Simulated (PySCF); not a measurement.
Species: Au(SPMe3)(CF3), C₄H₉AuF₃PS (singlet state).
Bonds: Au1–S2, Au1–C16, S2–P3, P3–C4, P3–C5, P3–C6, C16–F17, C16–F18, C16–F19. Hydrogens: H7, H8, H9 on C4; H10, H11, H12 on C5; H13, H14, H15 on C6.

Method: PBE0-D3(BJ)/def2-SVP geometry optimisation, gas phase, def2 core potentials past Kr in PySCF; density fitting, grid level 1; the optimiser is geomeTRIC in internal coordinates, started from a GFN2-xTB structure with every atom displaced at random (about 0.03 Å).

Step 1: E = -36230.0984 eV
```
atom  x, y, z in Å  |  force x, y, z in eV/Å
Au1     1.5802   -0.9378   -1.4952   -0.140   0.192   0.047
S2      1.8269   -1.0765    0.8678   -0.261   0.103   0.200
P3      0.0726   -0.0576    1.0399    1.072   0.172   0.431
C4     -1.3561   -0.8792    0.3718   -1.118  -0.229  -0.148
C5     -0.2223    0.1374    2.8179   -0.226  -0.030   0.243
C6      0.1028    1.6383    0.3892   -0.361  -0.161   0.104
H7     -2.2730   -0.4304    0.7964    0.123   0.046   0.012
H8     -1.3506   -1.9408    0.6562    0.159  -0.003  -0.043
H9     -1.4284   -0.7976   -0.7225    0.284  -0.046  -0.008
H10    -1.1433    0.7040    3.0320    0.023  -0.032  -0.121
H11    -0.2940   -0.8500    3.2969    0.021  -0.030  -0.079
H12     0.6267    0.6665    3.2675    0.118   0.037  -0.046
H13    -0.0020    1.6162   -0.7032    0.193   0.020  -0.061
H14     1.0486    2.1078    0.6881    0.020   0.023  -0.082
H15    -0.7510    2.1872    0.8216    0.087   0.026  -0.023
C16     1.0079   -0.5851   -3.4068    0.153  -0.912   0.262
F17    -0.2869   -1.0278   -3.5867    0.662   0.331  -0.364
F18     1.7778   -1.2056   -4.3410   -0.660   0.416   0.064
F19     1.0015    0.7246   -3.7051   -0.149   0.078  -0.389
```

Step 2: E = -36230.2022 eV
```
atom  x, y, z in Å  |  force x, y, z in eV/Å
Au1     1.5396   -0.8923   -1.5315   -0.104   0.108  -0.135
S2      1.8140   -1.0399    0.8681   -0.176   0.068  -0.120
P3      0.0737   -0.0374    1.1007    0.209  -0.100   0.103
C4     -1.3756   -0.8655    0.4031   -0.023  -0.169  -0.338
C5     -0.2367    0.1333    2.8796   -0.131  -0.091  -0.074
C6      0.0905    1.6475    0.4398   -0.086   0.158   0.232
H7     -2.2935   -0.4231    0.8083   -0.116   0.108   0.039
H8     -1.3364   -1.9326    0.6743    0.027   0.090  -0.033
H9     -1.3709   -0.7778   -0.7036    0.075  -0.048   0.356
H10    -1.1650    0.6904    3.0755    0.005  -0.012  -0.036
H11    -0.3005   -0.8663    3.3301   -0.003  -0.027   0.004
H12     0.6107    0.6613    3.3246    0.162   0.106   0.105
H13     0.0251    1.6129   -0.6539    0.059  -0.007  -0.102
H14     1.0414    2.1220    0.7331   -0.131  -0.019  -0.044
H15    -0.7648    2.2148    0.8534    0.155  -0.066  -0.093
C16     1.0267   -0.6210   -3.4954   -0.157  -0.266  -0.213
F17    -0.2450   -1.0535   -3.7367    0.069  -0.029   0.117
F18     1.7882   -1.2534   -4.4109    0.077  -0.019   0.163
F19     1.0159    0.6741   -3.8738    0.089   0.215   0.068
```

Step 3: E = -36230.2283 eV
```
atom  x, y, z in Å  |  force x, y, z in eV/Å
Au1     1.4961   -0.8610   -1.5917   -0.027   0.019   0.085
S2      1.7881   -1.0025    0.8167   -0.051   0.016  -0.149
P3      0.0626   -0.0154    1.1232   -0.073  -0.077   0.015
C4     -1.4010   -0.8380    0.4264    0.172   0.017  -0.082
C5     -0.2222    0.1084    2.9101    0.095   0.007  -0.056
C6      0.0598    1.6813    0.4897    0.024   0.073   0.062
H7     -2.3206   -0.3972    0.8389   -0.017   0.021  -0.038
H8     -1.3434   -1.9069    0.6777   -0.035   0.029   0.016
H9     -1.3730   -0.7360   -0.6726   -0.027  -0.022   0.147
H10    -1.1536    0.6530    3.1204   -0.010   0.008   0.015
H11    -0.2751   -0.9055    3.3305   -0.004   0.003   0.015
H12     0.6325    0.6343    3.3608   -0.041  -0.012   0.020
H13     0.0044    1.6595   -0.6078    0.010  -0.023  -0.007
H14     1.0060    2.1613    0.7800   -0.043  -0.005   0.016
H15    -0.7914    2.2437    0.9064    0.019  -0.025  -0.050
C16     1.0517   -0.6665   -3.5705   -0.099   0.011  -0.088
F17    -0.2020   -1.1153   -3.8432   -0.009   0.017   0.012
F18     1.8565   -1.3251   -4.4219    0.118  -0.077   0.042
F19     1.0618    0.6214   -3.9888   -0.001   0.022   0.026
```

**Question.** Estimate the geometry and energy of step 4. (The exact step hangs on the optimiser's Hessian estimate; all steps are aligned on step 3, rigid shifts and turns removed.)

**Answer.** E = -36230.2391 eV, largest force 0.242 eV/Å
```
atom  x, y, z in Å  |  force x, y, z in eV/Å
Au1     1.4454   -0.8326   -1.6492   -0.002  -0.036   0.097
S2      1.7538   -0.9734    0.7570    0.058  -0.025  -0.130
P3      0.0466    0.0024    1.1413   -0.187  -0.024  -0.012
C4     -1.4301   -0.8118    0.4591    0.186   0.089   0.127
C5     -0.1960    0.0877    2.9359    0.078   0.003  -0.042
C6      0.0251    1.7096    0.5360    0.068  -0.010  -0.042
H7     -2.3450   -0.3642    0.8761   -0.002  -0.006  -0.042
H8     -1.3737   -1.8804    0.7053   -0.043  -0.017   0.041
H9     -1.4037   -0.7076   -0.6332   -0.035   0.002  -0.074
H10    -1.1266    0.6224    3.1739   -0.007   0.005   0.024
H11    -0.2375   -0.9359    3.3343   -0.005   0.009   0.013
H12     0.6629    0.6078    3.3862   -0.041  -0.017  -0.010
H13    -0.0242    1.6956   -0.5631   -0.005  -0.013   0.023
H14     0.9648    2.1963    0.8295    0.020   0.007   0.042
H15    -0.8286    2.2618    0.9530   -0.067   0.006  -0.012
C16     1.0851   -0.7039   -3.6509   -0.068   0.188   0.078
F17    -0.1485   -1.1619   -3.9769    0.015  -0.007  -0.044
F18     1.9456   -1.3912   -4.4208    0.039  -0.058  -0.038
F19     1.1218    0.5727   -4.1087   -0.002  -0.098   0.002
```

The energy changes by -0.0108 eV. The first-order estimate −F·Δx gives -0.0229 eV and the mean of the old and new forces, exact on a quadratic surface, -0.0133 eV. The step makes an angle of 81° with the force vector and moves no atom by more than 0.151 Å.

The cost below is that of the whole optimisation. The run took 7.4 min on one thread of an Arm Neoverse V1, on a shared host, and the process peaked at 1.1 GiB of memory.
